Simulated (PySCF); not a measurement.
## A series of derivatives of FC=C([SiH3])C[SiH3]

Parent skeleton `[F:1][CH:2]=[C:3]([SiH3:4])[CH2:5][SiH3:6]`; one hydrogen on atom 6 is replaced by X. Hydrogens on one atom are averaged.

Level of theory: shielding tensors at PBE0/pcSseg-1 (GIAO), geometry from GFN2-xTB, in PySCF (one averaged value for each set of equivalent atoms, non-relativistic, one computed conformer, in vacuum).

References, each an isolated molecule treated in the same way: $^{19}$F (σref 170.95) against CFCl3; $^{13}$C (σref 186.93) and $^{29}$Si (σref 349.16) and $^{1}$H (σref 31.72) against TMS.

Parent (X = H): F1 -103.4, C2 164.4, C3 115.3, Si4 -78.4, C5 14.7, Si6 -68.0, H(C2) 7.22, H(Si4) 4.25, H(C5) 1.71 ppm. Effects are Δδ = δ(X) − δ(H), positive for deshielding.

Known members:
```
    X     F1    C2    C3   Si4    C5    Si6  H(C2)  H(Si4)  H(C5)
SSiH3  +15.9  -4.0  +0.3  +8.0  +1.1  +52.4  -0.51   +0.14  +0.44
CHCl2  +16.7  -3.0  -2.5  +4.5  -6.8  +31.7  -0.53   -0.08  +0.68
 C2H5   -0.5  -0.9  -0.3  -0.6  -0.2  +26.1  -0.01   -0.03  +0.03
  CHO   +6.5  -4.8  -2.2  +9.0  -2.8  +14.5  -0.66   +0.22  +0.34
 COOH  +15.5  -3.0  -2.1  +4.4  -3.9   +4.5  -0.52   -0.08  +0.55
```

Four more derivatives gave (Δδ, ppm):
```
compound     F1    C2    C3   Si4    C5    Si6  H(C2)  H(Si4)  H(C5)
       1   +1.3  +1.5  -4.6  -0.1  +6.0  +37.4  -0.04   -0.01  -0.11
       2  +13.4  -4.0  -1.0  +4.3  -3.3  +22.3  -0.56   -0.11  +0.41
       3   +0.6  -0.4  -2.4  -0.6  +0.2   +8.3  -0.05   -0.04  +0.21
       4   -0.4  -0.6  -0.8  -0.4  +4.7  +24.5  -0.08   -0.02  -0.02
```

Their substituents are CH2OCH3, CH2SiH3, COCH3, OC2H5. Which is which?

Results:

1: X = OC2H5 (CCO[SiH2]C/C([SiH3])=C/F); 2: X = CH2OCH3 (COC[SiH2]C/C([SiH3])=C\F); 3: X = COCH3 (CC(=O)[SiH2]C/C([SiH3])=C/F); 4: X = CH2SiH3 (F/C=C(\[SiH3])C[SiH2]C[SiH3]).

Unscaled 19F shifts against computed CFCl3 carry errors that often reach 10 to 50 ppm.

Run times: 10 timed runs behind this (PBE0/pcSseg-1 NMR shielding; inputs of 15 to 22 atoms) needed 28 to 70 s of wall time each (median 52 s), on one thread of Arm Neoverse V1 or Intel Xeon at 2.6 GHz. The hosts were shared with other jobs.
